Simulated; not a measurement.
Reactions of CH6GeSSi, SMILES `[GeH3][SiH]1CS1`.

Program: an electronic-structure code. Geometries: PBE0-D4/def2-TZVP. ΔE: electronic, gas phase. CCSD(T)/CBS is the MP2 limit (def2-TZVPP, def2-QZVPP) plus CCSD(T) − MP2 in def2-TZVPP, frozen cores. This one scheme is used for every species. DFT in def2-TZVPP. def2 core potentials past Kr. For Br, Ge, I, Se, Sn outer-core shells are correlated without core-valence functions, which leaves a few kJ/mol of doubt a bond. Scalar relativity is left out up to krypton. One conformer a species, not always the lowest.

```tsv
reaction	CCSD/CBS(def2) (kJ/mol)	PBE-D4 (kJ/mol)	HF/CBS(def2) (kJ/mol)	r2SCAN-D4 (kJ/mol)	CCSD(T)/CBS(def2) (kJ/mol)
`[GeH3][SiH]1CS1` + `[F][SnH3]` → `F[SiH]1CS1` + `[GeH3][SnH3]`	-106	-91	-111	-100	-103
`[GeH3][SiH]1CS1` + `C[SiH](C)I` → `I[SiH]1CS1` + `C[SiH](C)[GeH3]`	20	16	24	17	19
`[GeH3][SiH]1CS1` + `[SiH3]C1C=N1` → `[SiH3][SiH]1CS1` + `[GeH3][CH]1C=N1`	26	24	28	26	26
`[GeH3][SiH]1CS1` + `N[SiH](F)F` → `F[SiH](F)[NH][GeH3]` + `C1[SiH2]S1`	12	29	-5	20	14
`[GeH3][SiH]1CS1` + `C=C[SiH2]S` → `C=C[SiH2][S][GeH3]` + `C1[SiH2]S1`	-28	-20	-33	-25	-28
`[GeH3][SiH]1CS1` + HBr → `[GeH3][Br]` + `C1[SiH2]S1`	-57	-44	-85	-54	-53
`[GeH3][SiH]1CS1` + `O[SiH](P)S` → `P[SiH]1CS1` + `O[SiH](S)[GeH3]`	14	12	14	12	14
`[GeH3][SiH]1CS1` + `F[SiH]1CN1` → `F[SiH]1C[N]1[GeH3]` + `C1[SiH2]S1`	-2	15	-23	6	-1
`[GeH3][SiH]1CS1` + `N#CCCl` → `Cl[CH2][GeH3]` + `N#C[SiH]1CS1`	-23	-4	-26	-15	-23
`[GeH3][SiH]1CS1` + `CNC[SeH]` → `[SeH][SiH]1CS1` + `CN[CH2][GeH3]`	-69	-57	-70	-65	-68
```

Largest T1 diagnostic: 0.014, for `[F][SnH3]`.

Wall-clock times of runs on species here (2 to 14 atoms): PBE-D4/def2-TZVPP single point (28 runs), 0.55 to 6.5 s each on 2 to 4 threads, plus one NVIDIA H100 GPU for 2 of the runs; PBE0-D4/def2-TZVP vibrational analysis (20 runs), 3.5 s to 4.6 min each on 2 to 4 threads, plus one NVIDIA H100 GPU for one of the runs. They ran on various AMD EPYC, Arm Neoverse and Intel Xeon processors (where recorded). Some hosts and some GPUs were shared, and the program was a development build.
